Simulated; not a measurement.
## Molecular dynamics of CH$_{3}$AlClFO$_{2}$

Input file:

```yaml
crystal:
  periodic: [false, false, false]
  atoms:
    - { symbol: O, position_ang: [1.787286, -0.8075, 0.715191] }
    - { symbol: C, position_ang: [0.611204, -0.603684, -0.034057] }
    - { symbol: F, position_ang: [-0.59898, -0.409053, 0.916408] }
    - { symbol: Cl, position_ang: [0.201221, -2.337307, -0.749527] }
    - { symbol: O, position_ang: [0.492749, 0.470703, -0.819044] }
    - { symbol: Al, position_ang: [-1.170293, 0.919864, -0.225173] }
    - { symbol: H, position_ang: [2.206367, 0.125073, 0.696566] }
    - { symbol: H, position_ang: [-1.14712, 2.206812, 0.527141] }
    - { symbol: H, position_ang: [-2.293834, 0.388792, -1.044605] }
basis:
  gaussian: { orbitals: STO-3G }
hamiltonian:
  xc: r2scanh
  dispersion: d4
md:
  timestep: 0.5
  n_steps: 197
  ensemble: nvt_langevin
  temperature: 500.0
  initial_velocities: maxwell_boltzmann
  seed: 94271
  friction: 0.005
  masses: [{ species: H, mass: 2.014 }]
scf:
  lower_state_search: "off"
```

Command:

```bash
$ dft run input.yaml --threads 1 --pin off --max-ram 2048MiB --backend cpu --events-out ev --progress --plain --runs-dir out
```

It starts from a relaxed structure.

Output, in part (one step line in 2, the closing report, with atoms numbered from 0):

```
md step     0: t =     0.00 fs  T =   444.4 K  F+E_penalty+E_count = -26690.28801582 eV  E_kin = 0.517040 eV  (13 SCF iters)
md step     2: t =     1.00 fs  T =   426.7 K  F+E_penalty+E_count = -26690.26877369 eV  E_kin = 0.496450 eV  (20 SCF iters)
md step     4: t =     2.00 fs  T =   361.2 K  F+E_penalty+E_count = -26690.21595763 eV  E_kin = 0.420213 eV  (20 SCF iters)
md step     6: t =     3.00 fs  T =   294.8 K  F+E_penalty+E_count = -26690.14424403 eV  E_kin = 0.342959 eV  (20 SCF iters)
md step     8: t =     4.00 fs  T =   233.0 K  F+E_penalty+E_count = -26690.07973717 eV  E_kin = 0.271079 eV  (20 SCF iters)
md step    10: t =     5.00 fs  T =   185.2 K  F+E_penalty+E_count = -26690.04619452 eV  E_kin = 0.215413 eV  (14 SCF iters)
md step    12: t =     6.00 fs  T =   194.1 K  F+E_penalty+E_count = -26690.04840465 eV  E_kin = 0.225765 eV  (13 SCF iters)
md step    14: t =     7.00 fs  T =   227.5 K  F+E_penalty+E_count = -26690.07165849 eV  E_kin = 0.264648 eV  (21 SCF iters)
md step    16: t =     8.00 fs  T =   245.0 K  F+E_penalty+E_count = -26690.09371639 eV  E_kin = 0.285050 eV  (21 SCF iters)
md step    18: t =     9.00 fs  T =   252.0 K  F+E_penalty+E_count = -26690.10631308 eV  E_kin = 0.293119 eV  (21 SCF iters)
md step    20: t =    10.00 fs  T =   257.9 K  F+E_penalty+E_count = -26690.11194793 eV  E_kin = 0.300063 eV  (20 SCF iters)
md step    22: t =    11.00 fs  T =   261.8 K  F+E_penalty+E_count = -26690.10681508 eV  E_kin = 0.304559 eV  (20 SCF iters)
md step    24: t =    12.00 fs  T =   226.6 K  F+E_penalty+E_count = -26690.09154489 eV  E_kin = 0.263658 eV  (20 SCF iters)
md step    26: t =    13.00 fs  T =   207.2 K  F+E_penalty+E_count = -26690.06420501 eV  E_kin = 0.241059 eV  (20 SCF iters)
md step    28: t =    14.00 fs  T =   180.2 K  F+E_penalty+E_count = -26690.03348107 eV  E_kin = 0.209617 eV  (20 SCF iters)
md step    30: t =    15.00 fs  T =   171.4 K  F+E_penalty+E_count = -26690.01036631 eV  E_kin = 0.199408 eV  (20 SCF iters)
md step    32: t =    16.00 fs  T =   163.9 K  F+E_penalty+E_count = -26690.00268154 eV  E_kin = 0.190668 eV  (20 SCF iters)
md step    34: t =    17.00 fs  T =   156.5 K  F+E_penalty+E_count = -26690.01171331 eV  E_kin = 0.182028 eV  (14 SCF iters)
md step    36: t =    18.00 fs  T =   190.5 K  F+E_penalty+E_count = -26690.02558281 eV  E_kin = 0.221587 eV  (21 SCF iters)
md step    38: t =    19.00 fs  T =   198.6 K  F+E_penalty+E_count = -26690.03076644 eV  E_kin = 0.231077 eV  (21 SCF iters)
md step    40: t =    20.00 fs  T =   188.8 K  F+E_penalty+E_count = -26690.01845924 eV  E_kin = 0.219666 eV  (21 SCF iters)
md step    42: t =    21.00 fs  T =   174.6 K  F+E_penalty+E_count = -26689.99520063 eV  E_kin = 0.203153 eV  (20 SCF iters)
md step    44: t =    22.00 fs  T =   156.7 K  F+E_penalty+E_count = -26689.98230172 eV  E_kin = 0.182276 eV  (20 SCF iters)
md step    46: t =    23.00 fs  T =   179.2 K  F+E_penalty+E_count = -26689.99592110 eV  E_kin = 0.208512 eV  (20 SCF iters)
md step    48: t =    24.00 fs  T =   199.0 K  F+E_penalty+E_count = -26690.02817914 eV  E_kin = 0.231548 eV  (20 SCF iters)
md step    50: t =    25.00 fs  T =   223.9 K  F+E_penalty+E_count = -26690.06115372 eV  E_kin = 0.260489 eV  (20 SCF iters)
md step    52: t =    26.00 fs  T =   235.8 K  F+E_penalty+E_count = -26690.07960611 eV  E_kin = 0.274269 eV  (20 SCF iters)
md step    54: t =    27.00 fs  T =   224.6 K  F+E_penalty+E_count = -26690.07842235 eV  E_kin = 0.261333 eV  (20 SCF iters)
md step    56: t =    28.00 fs  T =   196.5 K  F+E_penalty+E_count = -26690.06317635 eV  E_kin = 0.228576 eV  (21 SCF iters)
md step    58: t =    29.00 fs  T =   165.3 K  F+E_penalty+E_count = -26690.04477979 eV  E_kin = 0.192279 eV  (14 SCF iters)
md step    60: t =    30.00 fs  T =   150.6 K  F+E_penalty+E_count = -26690.02530273 eV  E_kin = 0.175217 eV  (14 SCF iters)
md step    62: t =    31.00 fs  T =   161.9 K  F+E_penalty+E_count = -26690.01205348 eV  E_kin = 0.188292 eV  (14 SCF iters)
md step    64: t =    32.00 fs  T =   149.2 K  F+E_penalty+E_count = -26690.00827660 eV  E_kin = 0.173571 eV  (14 SCF iters)
md step    66: t =    33.00 fs  T =   180.2 K  F+E_penalty+E_count = -26690.02032234 eV  E_kin = 0.209594 eV  (14 SCF iters)
md step    68: t =    34.00 fs  T =   199.9 K  F+E_penalty+E_count = -26690.04407105 eV  E_kin = 0.232609 eV  (21 SCF iters)
md step    70: t =    35.00 fs  T =   230.1 K  F+E_penalty+E_count = -26690.07297894 eV  E_kin = 0.267715 eV  (21 SCF iters)
md step    72: t =    36.00 fs  T =   250.9 K  F+E_penalty+E_count = -26690.10235958 eV  E_kin = 0.291939 eV  (21 SCF iters)
md step    74: t =    37.00 fs  T =   282.1 K  F+E_penalty+E_count = -26690.12340100 eV  E_kin = 0.328127 eV  (20 SCF iters)
md step    76: t =    38.00 fs  T =   327.7 K  F+E_penalty+E_count = -26690.12914480 eV  E_kin = 0.381220 eV  (20 SCF iters)
md step    78: t =    39.00 fs  T =   329.2 K  F+E_penalty+E_count = -26690.11188522 eV  E_kin = 0.382955 eV  (20 SCF iters)
md step    80: t =    40.00 fs  T =   284.1 K  F+E_penalty+E_count = -26690.08058019 eV  E_kin = 0.330515 eV  (20 SCF iters)
md step    82: t =    41.00 fs  T =   274.5 K  F+E_penalty+E_count = -26690.05398918 eV  E_kin = 0.319380 eV  (20 SCF iters)
md step    84: t =    42.00 fs  T =   272.0 K  F+E_penalty+E_count = -26690.03422288 eV  E_kin = 0.316427 eV  (20 SCF iters)
md step    86: t =    43.00 fs  T =   266.5 K  F+E_penalty+E_count = -26690.02264650 eV  E_kin = 0.309991 eV  (20 SCF iters)
md step    88: t =    44.00 fs  T =   271.1 K  F+E_penalty+E_count = -26690.02019412 eV  E_kin = 0.315324 eV  (21 SCF iters)
md step    90: t =    45.00 fs  T =   274.0 K  F+E_penalty+E_count = -26690.02012694 eV  E_kin = 0.318736 eV  (21 SCF iters)
md step    92: t =    46.00 fs  T =   287.1 K  F+E_penalty+E_count = -26690.02117714 eV  E_kin = 0.333957 eV  (21 SCF iters)
md step    94: t =    47.00 fs  T =   294.4 K  F+E_penalty+E_count = -26690.02147297 eV  E_kin = 0.342483 eV  (21 SCF iters)
md step    96: t =    48.00 fs  T =   313.2 K  F+E_penalty+E_count = -26690.01994388 eV  E_kin = 0.364390 eV  (20 SCF iters)
md step    98: t =    49.00 fs  T =   296.6 K  F+E_penalty+E_count = -26690.01935985 eV  E_kin = 0.345079 eV  (20 SCF iters)
md step   100: t =    50.00 fs  T =   306.4 K  F+E_penalty+E_count = -26690.02198257 eV  E_kin = 0.356401 eV  (20 SCF iters)
md step   102: t =    51.00 fs  T =   301.2 K  F+E_penalty+E_count = -26690.02611926 eV  E_kin = 0.350429 eV  (20 SCF iters)
md step   104: t =    52.00 fs  T =   321.0 K  F+E_penalty+E_count = -26690.02811188 eV  E_kin = 0.373384 eV  (20 SCF iters)
md step   106: t =    53.00 fs  T =   328.6 K  F+E_penalty+E_count = -26690.02930883 eV  E_kin = 0.382282 eV  (21 SCF iters)
md step   108: t =    54.00 fs  T =   347.9 K  F+E_penalty+E_count = -26690.03101552 eV  E_kin = 0.404721 eV  (21 SCF iters)
md step   110: t =    55.00 fs  T =   336.2 K  F+E_penalty+E_count = -26690.02662843 eV  E_kin = 0.391101 eV  (22 SCF iters)
md step   112: t =    56.00 fs  T =   336.6 K  F+E_penalty+E_count = -26690.01697818 eV  E_kin = 0.391616 eV  (22 SCF iters)
md step   114: t =    57.00 fs  T =   323.9 K  F+E_penalty+E_count = -26689.99154717 eV  E_kin = 0.376854 eV  (22 SCF iters)
md step   116: t =    58.00 fs  T =   264.6 K  F+E_penalty+E_count = -26689.95491901 eV  E_kin = 0.307853 eV  (22 SCF iters)
md step   118: t =    59.00 fs  T =   228.6 K  F+E_penalty+E_count = -26689.92132338 eV  E_kin = 0.265903 eV  (22 SCF iters)
md step   120: t =    60.00 fs  T =   223.1 K  F+E_penalty+E_count = -26689.90530021 eV  E_kin = 0.259502 eV  (13 SCF iters)
md step   122: t =    61.00 fs  T =   241.6 K  F+E_penalty+E_count = -26689.91095914 eV  E_kin = 0.281066 eV  (13 SCF iters)
md step   124: t =    62.00 fs  T =   294.0 K  F+E_penalty+E_count = -26689.94250401 eV  E_kin = 0.342001 eV  (21 SCF iters)
md step   126: t =    63.00 fs  T =   313.1 K  F+E_penalty+E_count = -26689.98802871 eV  E_kin = 0.364280 eV  (21 SCF iters)
md step   128: t =    64.00 fs  T =   381.8 K  F+E_penalty+E_count = -26690.02185796 eV  E_kin = 0.444130 eV  (21 SCF iters)
md step   130: t =    65.00 fs  T =   381.4 K  F+E_penalty+E_count = -26690.03203224 eV  E_kin = 0.443696 eV  (21 SCF iters)
md step   132: t =    66.00 fs  T =   387.0 K  F+E_penalty+E_count = -26690.02015581 eV  E_kin = 0.450231 eV  (20 SCF iters)
md step   134: t =    67.00 fs  T =   357.0 K  F+E_penalty+E_count = -26689.99301459 eV  E_kin = 0.415358 eV  (20 SCF iters)
md step   136: t =    68.00 fs  T =   336.1 K  F+E_penalty+E_count = -26689.95731667 eV  E_kin = 0.391028 eV  (20 SCF iters)
md step   138: t =    69.00 fs  T =   310.4 K  F+E_penalty+E_count = -26689.91902823 eV  E_kin = 0.361141 eV  (20 SCF iters)
md step   140: t =    70.00 fs  T =   271.8 K  F+E_penalty+E_count = -26689.88689803 eV  E_kin = 0.316228 eV  (20 SCF iters)
md step   142: t =    71.00 fs  T =   282.7 K  F+E_penalty+E_count = -26689.86832609 eV  E_kin = 0.328865 eV  (20 SCF iters)
md step   144: t =    72.00 fs  T =   264.0 K  F+E_penalty+E_count = -26689.86800166 eV  E_kin = 0.307078 eV  (20 SCF iters)
md step   146: t =    73.00 fs  T =   256.9 K  F+E_penalty+E_count = -26689.87952987 eV  E_kin = 0.298885 eV  (21 SCF iters)
md step   148: t =    74.00 fs  T =   267.5 K  F+E_penalty+E_count = -26689.89247197 eV  E_kin = 0.311158 eV  (21 SCF iters)
md step   150: t =    75.00 fs  T =   277.7 K  F+E_penalty+E_count = -26689.90228110 eV  E_kin = 0.323093 eV  (21 SCF iters)
md step   152: t =    76.00 fs  T =   276.0 K  F+E_penalty+E_count = -26689.90906231 eV  E_kin = 0.321126 eV  (21 SCF iters)
md step   154: t =    77.00 fs  T =   272.3 K  F+E_penalty+E_count = -26689.92360320 eV  E_kin = 0.316744 eV  (21 SCF iters)
md step   156: t =    78.00 fs  T =   292.3 K  F+E_penalty+E_count = -26689.94482526 eV  E_kin = 0.340067 eV  (21 SCF iters)
md step   158: t =    79.00 fs  T =   296.6 K  F+E_penalty+E_count = -26689.97104443 eV  E_kin = 0.345065 eV  (21 SCF iters)
md step   160: t =    80.00 fs  T =   331.2 K  F+E_penalty+E_count = -26690.00086541 eV  E_kin = 0.385355 eV  (20 SCF iters)
md step   162: t =    81.00 fs  T =   354.0 K  F+E_penalty+E_count = -26690.02026372 eV  E_kin = 0.411832 eV  (20 SCF iters)
md step   164: t =    82.00 fs  T =   349.1 K  F+E_penalty+E_count = -26690.02255271 eV  E_kin = 0.406088 eV  (20 SCF iters)
md step   166: t =    83.00 fs  T =   328.0 K  F+E_penalty+E_count = -26690.00620795 eV  E_kin = 0.381524 eV  (20 SCF iters)
md step   168: t =    84.00 fs  T =   313.5 K  F+E_penalty+E_count = -26689.98121183 eV  E_kin = 0.364703 eV  (20 SCF iters)
md step   170: t =    85.00 fs  T =   304.3 K  F+E_penalty+E_count = -26689.95709095 eV  E_kin = 0.354027 eV  (20 SCF iters)
md step   172: t =    86.00 fs  T =   283.9 K  F+E_penalty+E_count = -26689.94547499 eV  E_kin = 0.330233 eV  (20 SCF iters)
md step   174: t =    87.00 fs  T =   264.2 K  F+E_penalty+E_count = -26689.94151372 eV  E_kin = 0.307398 eV  (21 SCF iters)
md step   176: t =    88.00 fs  T =   262.2 K  F+E_penalty+E_count = -26689.94678602 eV  E_kin = 0.305065 eV  (21 SCF iters)
md step   178: t =    89.00 fs  T =   285.0 K  F+E_penalty+E_count = -26689.95678619 eV  E_kin = 0.331518 eV  (21 SCF iters)
md step   180: t =    90.00 fs  T =   297.1 K  F+E_penalty+E_count = -26689.97551485 eV  E_kin = 0.345645 eV  (22 SCF iters)
md step   182: t =    91.00 fs  T =   319.6 K  F+E_penalty+E_count = -26689.99770170 eV  E_kin = 0.371819 eV  (22 SCF iters)
md step   184: t =    92.00 fs  T =   329.8 K  F+E_penalty+E_count = -26690.01691637 eV  E_kin = 0.383666 eV  (22 SCF iters)
md step   186: t =    93.00 fs  T =   317.2 K  F+E_penalty+E_count = -26690.01874601 eV  E_kin = 0.368979 eV  (22 SCF iters)
md step   188: t =    94.00 fs  T =   279.3 K  F+E_penalty+E_count = -26689.99822852 eV  E_kin = 0.324872 eV  (22 SCF iters)
md step   190: t =    95.00 fs  T =   232.9 K  F+E_penalty+E_count = -26689.96434437 eV  E_kin = 0.270901 eV  (22 SCF iters)
md step   192: t =    96.00 fs  T =   219.3 K  F+E_penalty+E_count = -26689.93014975 eV  E_kin = 0.255140 eV  (22 SCF iters)
md step   194: t =    97.00 fs  T =   170.5 K  F+E_penalty+E_count = -26689.90312686 eV  E_kin = 0.198346 eV  (14 SCF iters)
md step   196: t =    98.00 fs  T =   174.0 K  F+E_penalty+E_count = -26689.89171280 eV  E_kin = 0.202443 eV  (14 SCF iters)
md step   197: t =    98.50 fs  T =   172.5 K  F+E_penalty+E_count = -26689.89164685 eV  E_kin = 0.200662 eV  (14 SCF iters)
Total energy: -26689.89165204 eV, -980.8354271541 hartree
Atom 0 at     1.732148    -0.943431     0.714213 Å, force    -1.595412    -0.808901    -0.566022 eV/Å
Atom 1 at     0.568863    -0.627792    -0.105622 Å, force     1.423462     1.830592     1.152504 eV/Å
Atom 2 at    -0.780890    -0.355070     0.748298 Å, force     1.021284    -0.992787    -0.544463 eV/Å
Atom 3 at     0.191786    -2.355896    -0.879311 Å, force    -0.096766     0.699709     0.085379 eV/Å
Atom 4 at     0.611516     0.561255    -0.764649 Å, force    -0.785473    -1.326435     0.490997 eV/Å
Atom 5 at    -1.174577     0.983209    -0.416865 Å, force     1.462536    -1.075656    -0.365401 eV/Å
Atom 6 at     2.191827    -0.060099     0.932813 Å, force    -0.491407     0.538146    -0.371676 eV/Å
Atom 7 at    -1.394669     2.063986     0.508613 Å, force    -0.240795     1.244563     0.539802 eV/Å
Atom 8 at    -1.900617     0.506399    -1.590830 Å, force    -0.697431    -0.109232    -0.421121 eV/Å
Dipole moment:     0.048386     0.583443     0.338592 e Å
```

All steps were run. The mean temperature of the second half is 41 % below the set value. A run of 0.099 ps of so small a system gives no equilibrium averages. Limits of this set-up: minimal basis.

The same pairs are bonded in the first frame and the last. Pairs count as bonded within 1.25 times the sum of covalent radii (0.12 Å more for H–H).

Last frame:

```xyz
9
Properties=species:S:1:pos:R:3
O 1.732 -0.943 0.714
C 0.569 -0.628 -0.106
F -0.781 -0.355 0.748
Cl 0.192 -2.356 -0.879
O 0.612 0.561 -0.765
Al -1.175 0.983 -0.417
H 2.192 -0.060 0.933
H -1.395 2.064 0.509
H -1.901 0.506 -1.591
```

The run took 22 min on 1 CPU thread of a shared host.
